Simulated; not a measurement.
Correlation energies from several functionals, in hartree. Species: Bi [Hg] 6p3; Cn [Rn] 5f14 6d10 7s2; Re [Xe] 4f14 5d5 6s2; Ti18+ [He] 2s2. Calculated with a radial shooting solver on a logarithmic mesh with Libxc functionals: non-relativistic Kohn-Sham, exchange-only B88, spin-polarised, spherical densities, point nucleus. Every spin shell is full or empty, so the densities are truly spherical. Functionals are evaluated on that one density, not self-consistently.

| functional | Bi | Cn | Re | Ti18+ |
|---|---|---|---|---|
| PW92 | -8.6250 | -12.202 | -7.6632 | -0.42531 |
| PZ | -8.6312 | -12.220 | -7.6630 | -0.42547 |
| Chachiyo | -8.5306 | -12.082 | -7.5729 | -0.42064 |
| LYP | -4.4747 | -6.2560 | -3.9884 | -0.13902 |
| P86 | -5.7191 | -8.2915 | -5.0356 | -0.22300 |
| PW91 | -5.4574 | -7.9217 | -4.8025 | -0.14026 |
| OP (B88) | -4.3834 | -6.1723 | -3.8954 | -0.16166 |
| TPSS | -5.0838 | -7.4124 | -4.4677 | -0.11215 |
| SCAN | -5.1205 | -7.4734 | -4.5347 | -0.11689 |
| r2SCAN | -5.1383 | -7.4734 | -4.5520 | -0.11734 |

Run times: 4 timed runs behind this needed 0.08 to 0.42 s of wall time each, on one thread (processor not recorded).
